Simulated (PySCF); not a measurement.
**Broadened absorption spectrum of C4H7NSi**

Compound: C4H7NSi.
Cartesian coordinates in Å at the GFN2-xTB level; atoms count from 1:
```
atom  x, y, z in Å
N1     2.2611    0.4588   -0.2383
Si2    0.7985    0.1651    0.6315
C3    -0.6035    1.2536   -0.0094
C4    -1.6394    0.4861   -0.3600
C5    -1.4548   -0.9542   -0.2200
C6    -0.2718   -1.3556    0.2572
H7     3.0819   -0.0617    0.0250
H8     2.2141    0.5340   -1.2424
H9     1.1222    0.3029    2.0512
H10   -0.6355    2.3280   -0.0685
H11   -2.5789    0.8641   -0.7409
H12   -2.2578   -1.6215   -0.5046
H13   -0.0406   -2.3990    0.4014
```

The calculation used TDDFT CAM-B3LYP/def2-SVPD, vertical, gas phase, core orbitals frozen in the response (PySCF 2.14.0, density-fitted response routines).

Computed states:

```
state  E (eV)       f
   S1    4.19   0.039
   S2    4.95   0.013
   S3    6.01  0.0065
   S4    6.49  0.0094
   S5    6.60   0.039
   S6    6.84   0.021
   S7    6.91   0.021
   S8    7.23  0.0005
```

Broadening: Gaussians 0.25 eV wide at half height, area fixed by f = 4.319×10⁻⁹ ∫ε dν̃. The cross-section is σ = 3.8235×10⁻²¹ ε cm², given in Mb (10⁻¹⁸ cm²). The width is an assumption, not a result. The curve ends short of the highest state used, and states not computed would add to its high-energy end.

**Question.** Give the broadened spectrum and its maxima.

**Answer.** 
| E (eV) | σ (Mb) |
| --- | --- |
| 3.81 | 0.03 |
| 3.94 | 1.06 |
| 4.06 | 7.81 |
| 4.18 | 16.11 |
| 4.30 | 9.26 |
| 4.43 | 1.20 |
| 4.55 | 0.05 |
| 4.67 | 0.19 |
| 4.79 | 1.88 |
| 4.92 | 5.33 |
| 5.04 | 3.70 |
| 5.16 | 0.71 |
| 5.28 | 0.04 |
| 5.41 | 0.00 |
| 5.53 | 0.00 |
| 5.65 | 0.01 |
| 5.77 | 0.19 |
| 5.90 | 1.51 |
| 6.02 | 2.69 |
| 6.14 | 1.36 |
| 6.26 | 0.67 |
| 6.39 | 4.98 |
| 6.51 | 15.52 |
| 6.63 | 18.47 |

Maxima: 296 nm (4.19 eV), ε about 4200, made up of S1 (100%); 251 nm (4.94 eV), ε about 1400, made up of S2 (100%); 206 nm (6.01 eV), ε about 710, made up of S3 (100%); 188 nm (6.59 eV), ε about 5000, made up of S4 (13%) and S5 (84%) (ε in L mol⁻¹ cm⁻¹; maxima over ε = 5, shares over 10%).

**Question.** Coming from long wavelengths, where does ε first pass 100 L mol⁻¹ cm⁻¹?

**Answer.** At about 318 nm (3.90 eV), 0.29 eV below S1.

**Question.** On this curve, what absorbance would a 10⁻³ mol/L sample give at 248 nm over a 1 cm path?

**Answer.** 248 nm is 4.999 eV, where ε is about 1300 L mol⁻¹ cm⁻¹, so A = ε c l ≈ 1.3 (Beer–Lambert, with the gas-phase spectrum and the assumed width).

**Question.** What would ε be at 6.59 eV, the highest of these maxima, with half the width (0.125 eV)?

**Answer.** About 8740 L mol⁻¹ cm⁻¹ against 5030, a factor of about 1.7; a lone state at its own centre would give exactly 2.

One conformer stands for the species.

The TDDFT CAM-B3LYP/def2-SVPD run behind this (13 atoms in its input) needed 22 s of wall time on one thread of Arm Neoverse V1, with a peak memory of 0.77 GiB. The host was shared, so the time is rough.
